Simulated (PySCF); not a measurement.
## What settings do to a single point of Er(CH3)3

The sound run of Er(CH3)3 (singlet in the valence; each metal's 4f electrons, 11 of them, lie in its core potential, out of spins and levels) uses PySCF 2.14.0, RKS PBE, Er lcecp-1-SVP with ECP57, C def2-SVP, H def2-SVP; non-relativistic Hamiltonian with scalar-relativistic core potentials where named; density fitting; no spin-orbit coupling, grid (50, 194), threshold 1e-8 Eh and 55 cycles, at the relaxed geometry:

```xyz
13

Er    0.0000    0.0000   -0.8750
C     2.1631   -0.0013    0.0243
H     2.9664    0.3303   -0.6763
H     2.2129    0.6877    0.8995
H     2.4573   -1.0103    0.3946
C    -1.0804    1.8740    0.0243
H    -1.7693    2.4038   -0.6763
H    -1.7020    1.5726    0.8995
H    -0.3537    2.6333    0.3946
C    -1.0827   -1.8727    0.0243
H    -1.1971   -2.7341   -0.6763
H    -0.5109   -2.2603    0.8995
H    -2.1036   -1.6230    0.3946
```

There Er1 has a Mulliken charge of 0.85 e and the dipole about the centre of mass is 4.00 D. Each run below changes one thing and starts from free metal ions and neutral atoms unless it says otherwise; with 55 cycles, smearing, a level shift and second-order steps follow where DIIS fails, and their cycles count. Energy shifts count from the sound run. On f atoms grids over 110 angular points are at least (60, 302).

```json
{"change": "spin (2S) set to 8, limit 91 cycles", "outcome": "not converged", "cycles": "91", "energy shift (eV)": "–", "largest force component (eV/Å)": "–", "charge on Er1 (e)": "–", "dipole about the centre of mass (D)": "–"}
{"change": "grid (40, 110)", "outcome": "converged", "cycles": "8", "energy shift (eV)": "0.0045", "largest force component (eV/Å)": "0.04", "charge on Er1 (e)": "0.85", "dipole about the centre of mass (D)": "4.00"}
```

(1) One further run converged with energy shift (eV) 0.57, largest force component (eV/Å) 1.35, charge on Er1 (e) 0.89, dipole about the centre of mass (D) 4.29. Which change was it?
A. cycle limit 8
B. threshold 0.0001
C. all coordinates × 1.05

(2) And the other changes listed?

Forces carry noise of the integration grid, about 0.01 to 0.03 eV/Å.

A frequency check found unstable modes (3, the lowest at -32 cm⁻¹), so the relaxed geometry is a saddle point, or these are noise. An lcecp potential fixes the number of 4f electrons, so in runs with it no electron can move into or out of that shell.

## Answers

(1) C.

(2) 
| change | outcome | cycles | energy shift (eV) | largest force component (eV/Å) | charge on Er1 (e) | dipole about the centre of mass (D) |
| --- | --- | --- | --- | --- | --- | --- |
| threshold 0.0001 | converged | 6 | 0.0000 | 0.01 | 0.85 | 3.99 |
| cycle limit 8 | converged | 8 | 0.0000 | 0.01 | 0.85 | 4.00 |

Cost: 7 timed runs behind this (inputs of 13 atoms; 1 unconverged or failed) lasted 5.6 s to 1.8 min of wall time each (median 6.8 s), on 2 threads of Arm Neoverse V1. The hosts were shared with other jobs.
